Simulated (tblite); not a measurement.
Parent: `[CH2:1]=[C:2]([CH3:3])[Si@@H:4]([Cl:5])[CH2:6][CH2:7][CH3:8]` with C1–C2–Si4–Cl5 123°, C2–Si4–C6–C7 56°, Si4–C6–C7–C8 -178°, C6H13ClSi.

Computed geometry: GFN2-xTB, gas phase. One conformer each, not checked by frequencies here.

```tsv
coordinate of the parent	value
C1=C2	1.327 Å
C2–C3	1.500 Å
C2–Si4	1.895 Å
Si4–Cl5	2.033 Å
Si4–C6	1.905 Å
C6–C7	1.528 Å
C7–C8	1.524 Å
C1–C2–C3	121.2°
C1–C2–Si4	122.0°
C3–C2–Si4	116.8°
C2–Si4–Cl5	108.9°
C2–Si4–C6	109.9°
Cl5–Si4–C6	108.1°
Si4–C6–C7	113.1°
C6–C7–C8	111.8°
```

Problem. How does the shared frame change in `[CH2:1]=[C:2]([CH3:3])[Si@H:4]([Cl:5])[CH2:6][CH2:7][CH2:8][Cl:9]` with C1–C2–Si4–Cl5 120°, C2–Si4–C6–C7 178°, Si4–C6–C7–C8 178°, C6–C7–C8–Cl9 -66°, C6H12Cl2Si? Atoms pair as C1 = C1, C2 = C2, C3 = C3, Si4 = Si4, Cl5 = Cl5, C6 = C6, C7 = C7, C8 = C8 (parent first).

Solution. 
```
    parent    relative  value in the relative  change
     C1=C2       C1=C2                1.327 Å   0.000
     C2–C3       C2–C3                1.499 Å  -0.001
    C2–Si4      C2–Si4                1.891 Å  -0.004
   Si4–Cl5     Si4–Cl5                2.033 Å   0.000
    Si4–C6      Si4–C6                1.902 Å  -0.003
     C6–C7       C6–C7                1.526 Å  -0.002
     C7–C8       C7–C8                1.520 Å  -0.004
  C1–C2–C3    C1–C2–C3                 121.0°    -0.2
 C1–C2–Si4   C1–C2–Si4                 123.1°    +1.1
 C3–C2–Si4   C3–C2–Si4                 115.8°    -1.0
C2–Si4–Cl5  C2–Si4–Cl5                 108.5°    -0.4
 C2–Si4–C6   C2–Si4–C6                 112.4°    +2.5
Cl5–Si4–C6  Cl5–Si4–C6                 108.0°    -0.1
 Si4–C6–C7   Si4–C6–C7                 112.4°    -0.7
  C6–C7–C8    C6–C7–C8                 112.4°    +0.6
```

Of the parent's bonds, C2–Si4, Si4–C6 and C7–C8 change most and about equally (-0.004 to -0.003 Å). Bonds of the relative outside the shared frame: C8–Cl9 1.786 Å. Point group C1 → C1.

Problem. How does the shared frame change in `[CH2:1]=[C:2]([O:3][CH3:4])[Si@H:5]([Cl:6])[CH2:7][CH2:8][CH3:9]` with C1–C2–O3–C4 0°, C1–C2–Si5–Cl6 -6°, C2–Si5–C7–C8 -161°, Si5–C7–C8–C9 -63°, C6H13ClOSi? Atoms pair as C1 = C1, C2 = C2, Si4 = Si5, Cl5 = Cl6, C6 = C7, C7 = C8, C8 = C9 (parent first).

Solution. 
```
    parent    relative  value in the relative  change
     C1=C2       C1=C2                1.329 Å  +0.002
    C2–Si4      C2–Si5                1.897 Å  +0.002
   Si4–Cl5     Si5–Cl6                2.026 Å  -0.007
    Si4–C6      Si5–C7                1.907 Å  +0.002
     C6–C7       C7–C8                1.530 Å  +0.002
     C7–C8       C8–C9                1.523 Å  -0.001
 C1–C2–Si4   C1–C2–Si5                 125.7°    +3.7
C2–Si4–Cl5  C2–Si5–Cl6                 107.4°    -1.5
 C2–Si4–C6   C2–Si5–C7                 108.1°    -1.8
Cl5–Si4–C6  Cl6–Si5–C7                 112.1°    +4.0
 Si4–C6–C7   Si5–C7–C8                 115.6°    +2.5
  C6–C7–C8    C7–C8–C9                 112.8°    +1.0
```

Of the parent's bonds, Si4–Cl5 changes most (-0.007 Å). Bonds of the relative outside the shared frame: C2–O3 1.368, O3–C4 1.408 Å. Point group C1 → C1.

Problem. How does the shared frame change in `[CH2:1]=[CH:2][Si@@H:3]([Cl:4])[CH2:5][CH2:6][CH3:7]` with C1–C2–Si3–Cl4 134°, C2–Si3–C5–C6 61°, Si3–C5–C6–C7 -178°, C5H11ClSi? Atoms pair as C1 = C1, C2 = C2, Si4 = Si3, Cl5 = Cl4, C6 = C5, C7 = C6, C8 = C7 (parent first).

Solution. 
```csv
parent,relative,value in the relative,change
C1=C2,C1=C2,1.324 Å,-0.003
C2–Si4,C2–Si3,1.886 Å,-0.009
Si4–Cl5,Si3–Cl4,2.033 Å,0.000
Si4–C6,Si3–C5,1.905 Å,0.000
C6–C7,C5–C6,1.528 Å,0.000
C7–C8,C6–C7,1.524 Å,0.000
C1–C2–Si4,C1–C2–Si3,125.1°,+3.1
C2–Si4–Cl5,C2–Si3–Cl4,108.2°,-0.7
C2–Si4–C6,C2–Si3–C5,109.5°,-0.4
Cl5–Si4–C6,Cl4–Si3–C5,108.3°,+0.2
Si4–C6–C7,Si3–C5–C6,113.5°,+0.4
C6–C7–C8,C5–C6–C7,111.6°,-0.2
```

Of the parent's bonds, C2–Si4 changes most (-0.009 Å). Point group C1 → C1.

Problem. How does the shared frame change in `[CH2:1]=[C:2]([SiH3:3])[Si@@H:4]([Cl:5])[CH2:6][CH2:7][CH3:8]` with C1–C2–Si4–Cl5 7°, C2–Si4–C6–C7 -178°, Si4–C6–C7–C8 180°, C5H13ClSi2? Atoms pair as C1 = C1, C2 = C2, Si4 = Si4, Cl5 = Cl5, C6 = C6, C7 = C7, C8 = C8 (parent first).

Solution. 
```
    parent    relative  value in the relative  change
     C1=C2       C1=C2                1.331 Å  +0.004
    C2–Si4      C2–Si4                1.891 Å  -0.004
   Si4–Cl5     Si4–Cl5                2.029 Å  -0.004
    Si4–C6      Si4–C6                1.903 Å  -0.002
     C6–C7       C6–C7                1.528 Å   0.000
     C7–C8       C7–C8                1.524 Å   0.000
 C1–C2–Si4   C1–C2–Si4                 121.1°    -0.9
C2–Si4–Cl5  C2–Si4–Cl5                 110.2°    +1.3
 C2–Si4–C6   C2–Si4–C6                 110.2°    +0.3
Cl5–Si4–C6  Cl5–Si4–C6                 108.8°    +0.7
 Si4–C6–C7   Si4–C6–C7                 113.5°    +0.4
  C6–C7–C8    C6–C7–C8                 111.8°     0.0
```

Of the parent's bonds, C1–C2, C2–Si4 and Si4–Cl5 change most and about equally (-0.004 to +0.004 Å). Bonds of the relative outside the shared frame: C2–Si3 1.892 Å. Point group C1 → C1.

Timing: 5 timed runs behind this (GFN2-xTB geometry optimisation; inputs of 18 to 22 atoms) took 1.1 to 5.7 s of wall time each (median 3.2 s), on one thread of various AMD EPYC, Arm Neoverse and Intel Xeon processors. The hosts were shared with other jobs.
